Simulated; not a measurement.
`BN(C)[SiH2]F` + `[OH][Al]([OH])[F]` → `B[O][Al]([OH])[F]` + `CN[SiH2]F`  (ligand exchange at a B–N bond)

Isolated molecules relaxed with PBE0-D4/def2-TZVP; ΔE leaves out vibrations. CCSD(T)/CBS is the MP2 limit (def2-TZVPP, def2-QZVPP) plus CCSD(T) − MP2 in def2-TZVPP, frozen cores. DFT in def2-TZVPP. B3LYP here is the variant with VWN-RPA as its local correlation; programs differ in this. Each species was taken in one conformer, which may not be the lowest.

`BN(C)[SiH2]F`:

```xyz
12

B     0.886    1.092   -0.839
N     0.153    0.199   -0.049
C     0.022    0.376    1.396
Si   -0.632   -1.180   -0.747
F    -2.214   -1.038   -0.565
H     0.947    0.909   -2.020
H     1.441    2.018   -0.319
H     0.616    1.232    1.715
H    -1.020    0.553    1.676
H     0.370   -0.511    1.934
H    -0.323   -1.252   -2.186
H    -0.247   -2.398    0.004
```

`[OH][Al]([OH])[F]`:

Cartesian coordinates in Å:
```
O -0.883 1.303 0.318
Al -0.073 -0.138 0.015
O 1.539 -0.069 -0.450
F -0.844 -1.585 0.170
H -1.799 1.337 0.586
H 2.059 -0.848 -0.638
```

`B[O][Al]([OH])[F]`:

Cartesian coordinates in Å:
```
B 0.505 -0.988 -1.606
O 0.023 -0.346 -0.539
Al -0.559 0.479 0.784
O 0.523 1.151 1.876
F -2.181 0.613 0.986
H 0.720 -0.373 -2.618
H 0.715 -2.171 -1.538
H 0.254 1.634 2.654
```

`CN[SiH2]F`:

```xyz
10

C    -1.219   -0.551   -0.439
N    -0.190   -0.257    0.537
Si    1.189    0.684    0.258
F     2.346   -0.049   -0.581
H    -1.093   -1.533   -0.909
H    -2.215   -0.511    0.012
H    -1.192    0.199   -1.233
H    -0.211   -0.858    1.346
H     1.784    1.021    1.571
H     0.801    1.856   -0.560
```

(1) Is it downhill or uphill in electronic energy at CCSD(T)/CBS, and by how much? (Best estimate.)

(2) What do these levels give: ωB97M-V, PBE0, B3LYP, MP2/def2-TZVPP, SCS-MP2/def2-QZVPP, CCSD/CBS(def2)? (Estimate.)

Largest T1 diagnostic among the species: 0.013.

Answers

(1) Computed: Nearly level: ΔE = 0.00 eV.

(2) The program gave: ωB97M-V -0.03, PBE0 -0.04, B3LYP -0.12, MP2/def2-TZVPP 0.03, SCS-MP2/def2-QZVPP -0.03, CCSD/CBS(def2) -0.04 eV.

In def2-TZVPP, CCSD(T) changes the Hartree–Fock value by +0.27 eV (the triples alone add +0.04 eV) and MP2 changes it by +0.30 eV. From PBE to PBE0 (25 % exact exchange), in def2-TZVPP and without D4, ΔE moves by −0.03 eV. The D4 term adds +0.05 eV with B3LYP and +0.03 eV with PBE0; it sums over pairs of atoms, weighted by their polarisabilities, and B3LYP, whose exchange is more repulsive, gets the larger term.

Wall times of runs on species here (6 to 12 atoms): PBE0-D4/def2-TZVPP single point (4 runs), 2.9 to 3.4 s each on 2 to 4 threads; B97M-V/def2-TZVPP single point (3 runs), 7.5 to 11 s each on 2 threads; wB97M-V/def2-TZVPP single point (4 runs), 7 to 13 s each on 2 to 4 threads; PBE0-D4/def2-TZVP relaxation (4 runs), 20 to 42 s each on 2 to 4 threads; CCSD(T)/def2-TZVPP single point (4 runs), 12 s to 2.9 min each on 2 to 4 threads, plus one NVIDIA H100 GPU for one of the runs; PBE0-D4/def2-TZVP vibrational analysis (3 runs), 79 s to 3.2 min each on 2 threads. They ran on AMD EPYC 7R13 or Arm Neoverse V1 (where recorded). Some hosts and some GPUs were shared, and the program was a development build.
